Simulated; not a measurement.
Input (CCSD(T)/aug-cc-pVTZ):

Input:
```yaml
crystal:
  periodic: [false, false, false]
  atoms:
    - {symbol: C, position_ang: [-0.01202512, 0.01427588, -0.50049704]}
    - {symbol: N, position_ang: [0.01768870, -0.02099952, 0.73622056]}
    - {symbol: H, position_ang: [0.86542630, 0.31503146, -1.08858367]}
    - {symbol: H, position_ang: [-0.91709646, -0.25369010, -1.06197802]}
basis:
  gaussian:
    orbitals: aug-cc-pVTZ
total_charge: 1
magnetization: {spin_polarized: false}
correlation: {method: ccsd_t, electrons: outside_noble_gas}
```

End of the output:

```
integrals: 0.28 GiB planned
793 factors; integrals over basis functions are off by at most 1.2e-3 eV
mean field: 0.28 GiB planned
mean field evaluation 1: about -2530.0095 eV, gradient 3.0e1 eV
mean field evaluation 2: about -2530.0126 eV, gradient 3.0e1 eV
mean field evaluation 4: about -2532.8409 eV, gradient 5.2e0 eV
mean field evaluation 8: about -2533.0424 eV, gradient 9.2e-1 eV
mean field evaluation 16: about -2530.0067 eV, gradient 3.0e1 eV
mean field -2533.05104028 eV, -93.0879087667 hartree, gradient 2.7e-6 eV, S^2 0.000000; 0 other end points of the search recorded, 0 dependent functions left out; unrestricted orbitals would lower it
2 core orbitals not correlated
reference -2533.05104028 eV, -93.0879087667 hartree; 5, 5 occupied and 131, 131 virtual orbitals, 793 factors
second order -8.36514215 eV of doubles, -0.00000000 eV of singles
coupled cluster: 0.54 GiB planned
cycle   1  -8.68472159 eV  change   -3.2e-1 eV  update   1.0e-1
cycle   2  -9.06446580 eV  change   -3.8e-1 eV  update   3.8e-2
cycle   3  -9.20387150 eV  change   -1.4e-1 eV  update   2.9e-2
cycle   4  -9.20251627 eV  change    1.4e-3 eV  update   1.0e-2
cycle   5  -9.19874211 eV  change    3.8e-3 eV  update   4.4e-3
cycle   6  -9.20034944 eV  change   -1.6e-3 eV  update   1.5e-3
cycle   7  -9.19966953 eV  change    6.8e-4 eV  update   4.3e-4
cycle   8  -9.19971817 eV  change   -4.9e-5 eV  update   1.4e-4
cycle   9  -9.19974014 eV  change   -2.2e-5 eV  update   5.3e-5
cycle  10  -9.19970573 eV  change    3.4e-5 eV  update   1.8e-5
cycle  11  -9.19971892 eV  change   -1.3e-5 eV  update   6.1e-6
cycle  12  -9.19971768 eV  change    1.2e-6 eV  update   2.3e-6
coupled cluster: 0.54 GiB planned
perturbative correction -0.45107127 eV, -0.0165765634 hartree
Total energy: -2542.70182924 eV, -93.4425687192 hartree
```
